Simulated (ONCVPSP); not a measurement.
## PBE ONCV dataset for americium, fully relativistic all-electron reference.

* Element: Am
* Generator: ONCVPSP 4.0.1
* Type: optimised norm-conserving Vanderbilt (ONCV)
* Functional: PBE
* Relativity: fully relativistic
* Frozen core: [Xe] 4f14
* Valence charge: 27
* Reference configuration: 5d10 5f7 6s2 6p6 7s1 (charge +1)
* Partial waves: 6s+7s: rc 2.00 bohr, ncon 4, nbas 9, qcut 7.5 1/bohr, 2 projectors; 6p: rc 2.80 bohr, ncon 4, nbas 8, qcut 5.6 1/bohr, 2 projectors, debl 0.9 Ha; 5d: rc 0.95 bohr, ncon 4, nbas 8, qcut 10.3 1/bohr, 2 projectors, debl 1.5 Ha; 5f: rc 1.70 bohr, ncon 5, nbas 10, qcut 10.8 1/bohr, 2 projectors, debl 3.3 Ha
* Local potential: polynomial inside 0.75 bohr (lpopt 5, dvloc0 0 Ha)
* Core correction: Teter function fitted to the true core (icmod 2), fcfact 0.45

Open shells are filled in proportion to 2j + 1.

All-electron outer shells of the reference configuration (PBE, scalar-relativistic, ld1.x):

```json
{"shell": "5d", "level (eV)": "-117.42", "outermost node (bohr)": "0.41", "outermost maximum (bohr)": "0.75"}
{"shell": "6s", "level (eV)": "-57.16", "outermost node (bohr)": "0.73", "outermost maximum (bohr)": "1.26"}
{"shell": "6p", "level (eV)": "-29.20", "outermost node (bohr)": "0.83", "outermost maximum (bohr)": "1.52"}
{"shell": "7s", "level (eV)": "-9.03", "outermost node (bohr)": "1.65", "outermost maximum (bohr)": "3.27"}
{"shell": "5f", "level (eV)": "-8.81", "outermost node (bohr)": "0.41", "outermost maximum (bohr)": "0.96"}
```

Does this generation succeed?

No. ONCVPSP 4.0.1 stopped with "ERROR pspot: first pseudo wave function has node, program will stop": the optimised pseudo-wave of the first projector has a node, so the radial equation cannot be inverted for a potential. It happened in the s channel.

Run time: the ONCVPSP run behind this lasted 0.63 s of wall time on one thread (processor not recorded).
